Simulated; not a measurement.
Reactions of C$_{2}$H$_{6}$AlFSi, SMILES `C=[CH][Al]([F])[SiH3]`.

Computed with an electronic-structure code on PBE0-D4/def2-TZVP structures; ΔE is electronic, products minus reactants. CBS: MP2 limit from def2 TZ/QZ plus the TZ coupled-cluster correction, frozen cores. DFT in def2-TZVPP. For Mg outer-core shells are correlated without core-valence functions, which leaves a few kJ/mol of doubt a bond. Scalar relativity is left out up to krypton. One conformer a species, not always the lowest.

```tsv
reaction	PBE-D4 (kJ/mol)	B2PLYP (kJ/mol)	MP2/CBS(def2) (kJ/mol)	CCSD(T)/CBS(def2) (kJ/mol)
`C=[CH][Al]([F])[SiH3]` + `O[SiH](F)[SiH3]` → `F[SiH]([SiH3])O[SiH3]` + `C=[CH][AlH][F]`	-69	-99	-105	-96
`C=[CH][Al]([F])[SiH3]` + `C[O][Mg][OH]` → `C[O][Mg][O][SiH3]` + `C=[CH][AlH][F]`	-88	-121	-126	-118
`C=[CH][Al]([F])[SiH3]` + `C=C(F)S` → `C=C(F)S[SiH3]` + `C=[CH][AlH][F]`	-41	-53	-64	-53
`C=[CH][Al]([F])[SiH3]` + `[OH][Zn][O][SiH3]` → `[SiH3][O][Zn][O][SiH3]` + `C=[CH][AlH][F]`	-68	-104	-108	-99
`C=[CH][Al]([F])[SiH3]` + `OB(O)[SiH3]` → `OB([SiH3])O[SiH3]` + `C=[CH][AlH][F]`	-67	-96	-102	-93
`C=[CH][Al]([F])[SiH3]` + `[CH3][Al]([F])[SH]` → `[CH3][Al]([F])[S][SiH3]` + `C=[CH][AlH][F]`	-41	-53	-66	-54
```

Largest T1 diagnostic: 0.016, for `[OH][Zn][O][SiH3]`.

Wall-clock times of runs on species here: CCSD(T)/def2-TZVPP single point (12 runs), 2.1 s to 4.6 min each. They ran on 2 to 4 threads of various AMD EPYC, Arm Neoverse and Intel Xeon processors (where recorded), plus one NVIDIA H100 GPU for one of the runs. Some shared hosts and GPUs; development build.
